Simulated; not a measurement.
The numbers below are computed, except where a source is named.
Species: Hs3+. Configuration: [Rn] 5f14 6d4 7s1 (the NIST ground configuration).

Code: a radial shooting solver on a logarithmic mesh with Libxc functionals. Model: Dirac Kohn-Sham, PBEsol, spin-unpolarised, spherical densities, point nucleus; open shells fill j = l - 1/2 first.

Energy parts (eV):
| part | energy |
|---|---|
| total | -1168813.34 |
| kinetic | 1632320.99 |
| electron-nucleus | -3201927.58 |
| Hartree | 418310.63 |
| exchange-correlation | -17517.38 |

Orbitals (lengths in bohr, moments of r in powers of bohr):
orbital  occ.  eigenvalue (eV)      <r>  small-component weight
1s1/2       2        -174473.2  0.01045                1.90e-01
2s1/2       2        -34851.87  0.04297                4.63e-02
2p1/2       2        -33725.87  0.03383                4.65e-02
2p3/2       4        -24863.51  0.04656                3.59e-02
3s1/2       2        -9252.069   0.1135                1.62e-02
3p1/2       2        -8751.247   0.1056                1.61e-02
3p3/2       4        -6625.336   0.1283                1.30e-02
3d3/2       4        -5905.972   0.1095                1.29e-02
3d5/2       6        -5527.952   0.1158                1.22e-02
4s1/2       2        -2602.783   0.2439                6.23e-03
4p1/2       2        -2369.389   0.2403                6.11e-03
4p3/2       4        -1772.692   0.2823                4.91e-03
4d3/2       4        -1426.985   0.2742                4.68e-03
4d5/2       6        -1327.454   0.2856                4.43e-03
4f5/2       6        -872.5501   0.2656                4.08e-03
4f7/2       8        -843.7325   0.2709                3.97e-03
5s1/2       2        -668.2804   0.4867                2.30e-03
5p1/2       2        -568.1185   0.4977                2.18e-03
5p3/2       4        -402.4133   0.5825                1.70e-03
5d3/2       4        -261.5942   0.6226                1.46e-03
5d5/2       6        -237.8152   0.6492                1.36e-03
5f5/2       6         -75.4766   0.7925                9.13e-04
5f7/2       8         -70.9803   0.8129                8.73e-04
6s1/2       2        -135.5132    1.023                6.30e-04
6p1/2       2        -102.1386    1.108                5.35e-04
6p3/2       4         -71.1015    1.347                3.63e-04
6d3/2       4         -34.9407    1.764                2.04e-04
6d5/2       0         -32.4732    1.862                1.82e-04
7s1/2       1         -33.1935    2.379                1.21e-04

The highest occupied level is 7s1/2 at -33.193 eV. The density falls to 0.001 e/bohr^3 at r = 3.74 bohr.

The calculation behind this took 0.32 s on one thread (processor not recorded).
